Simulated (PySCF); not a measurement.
**Substituent effects on chemical shifts**

Parent skeleton `[CH2:1]1[CH2:2][SiH2:3][O:4][SiH2:5]1`; one hydrogen on atom 3 is replaced by X. Hydrogens on one atom are averaged.

Non-relativistic Hamiltonian, one averaged value for each set of equivalent atoms, a single conformation, isolated molecule. Geometry from PBE0-D3(BJ)/def2-SVP; shieldings: GIAO PBE0/pcSseg-1; PySCF.

Scale: ¹³C (184.41 ppm), ²⁹Si (351.99 ppm), ¹H (31.27 ppm) vs TMS; ¹⁷O (334.56 ppm) against H2O (reference shieldings calculated alike).

Parent (X = H): C1 7.9, C2 7.9, Si3 1.6, O4 31.4, Si5 1.6, H(C1) 0.98, H(C2) 0.98, H(Si3) 5.01, H(Si5) 5.01 ppm. Effects are Δδ = δ(X) − δ(H), positive for deshielding.

Known members:
| X | C1 | C2 | Si3 | O4 | Si5 | H(C1) | H(C2) | H(Si3) | H(Si5) |
| --- | --- | --- | --- | --- | --- | --- | --- | --- | --- |
| B(OH)2 | +0.8 | -0.2 | +7.5 | -2.1 | +0.9 | -0.02 | +0.17 | +0.08 | +0.01 |

Four more derivatives gave (Δδ, ppm):
```
compound    C1    C2    Si3     O4   Si5  H(C1)  H(C2)  H(Si3)  H(Si5)
       1  -0.1  -0.4  +14.8   +5.2  -1.9  -0.06  -0.20   -0.26   -0.01
       2  -0.1  +1.0  -21.2  +33.9  +0.5  +0.00  +0.11   -0.17   +0.05
       3  +0.4  +3.6   -0.9  +43.0  -4.9  -0.03  -0.23   +0.11   +0.00
       4  +0.7  +1.3  +11.0  +31.1  -1.0  +0.09  +0.06   -0.10   +0.10
```

Problem. Their substituents are CH2NH2, CONMe2, N=CH2, OGeH3. Which is which?

Solution. 1: X = CH2NH2 (NC[Si@H]1CC[SiH2]O1); 2: X = CONMe2 (CN(C)C(=O)[Si@H]1CC[SiH2]O1); 3: X = OGeH3 ([GeH3][O][Si@H]1CC[SiH2]O1); 4: X = N=CH2 (C=N[Si@H]1CC[SiH2]O1).

Unscaled 17O shifts of doubly bonded oxygen tend to come out too high, by tens of ppm or more. Experimental scales use liquid or dissolved standards, which lie at an offset from isolated H2O (liquid H2O: subtract about 36 ppm).

Time and hardware: 6 timed runs behind this (PBE0/pcSseg-1 NMR shielding; inputs of 13 to 23 atoms) took 18 to 95 s of wall time each (median 40 s), on one thread of various Arm Neoverse processors (where recorded). Some hosts were shared, so the times are rough.
